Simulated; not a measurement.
Reactions of C3H8O, SMILES `CCOC`.

Gas-phase electronic energies from the program, PBE0-D4/def2-TZVP geometries. CCSD(T)/CBS is the MP2 limit (def2-TZVPP, def2-QZVPP) plus CCSD(T) − MP2 in def2-TZVPP, frozen cores. This one scheme is used for every species. Functionals use def2-TZVPP. Elements past krypton have def2 core potentials. For As, Se, Sn outer-core shells are correlated without core-valence functions, which leaves a few kJ/mol of doubt a bond. Scalar relativity is left out up to krypton. Each species was taken in one conformer, which may not be the lowest.

```
                                                               reaction  CCSD(T)/CBS(def2) (kcal/mol)
              `CCOC` + `C[SiH2]N[SiH3]` → `C[SiH2]N(C)[SiH3]` + ethanol                             ?
                      `CCOC` + `[SiH3][AsH2]` → `CC[AsH][SiH3]` + CH₃OH                          -8.0
                          `CCOC` + `B[SeH]` → `B[Se]C` + dimethyl ether                           2.9
                                  `CCOC` + `B[SeH]` → `B[Se]CC` + CH₃OH                          -7.6
                                        `CCOC` + ethane → `CCCOC` + CH₄                             ?
                                    `CCOC` + `CCBS` → `CCBSC` + ethanol                          -7.4
`CCOC` + `[CH3][SnH2][CH3]` → `[CH3][SnH]([CH3])[CH3]` + dimethyl ether                          -4.3
```

(1) Fill in the missing values. (An estimate is asked.)

Largest T1 diagnostic: 0.013, for `B[SeH]`.

## Answers

(1) The program gave: `CCOC` + `C[SiH2]N[SiH3]` → `C[SiH2]N(C)[SiH3]` + ethanol: +0.7 kcal/mol; `CCOC` + ethane → `CCCOC` + CH₄: -2.0 kcal/mol.

Wall times of runs on species here (5 to 16 atoms): PBE0-D4/def2-TZVPP single point (18 runs), 0.25 to 4.3 s each on 2 to 4 threads, plus one NVIDIA H100 GPU for one of the runs; PBE0-D4/def2-TZVP vibrational analysis (16 runs), 1.7 s to 5.2 min each on 2 to 4 threads, plus one NVIDIA H100 GPU for one of the runs. They ran on various AMD EPYC, Arm Neoverse and Intel Xeon processors (where recorded). Some hosts and some GPUs were shared, and the program was a development build.
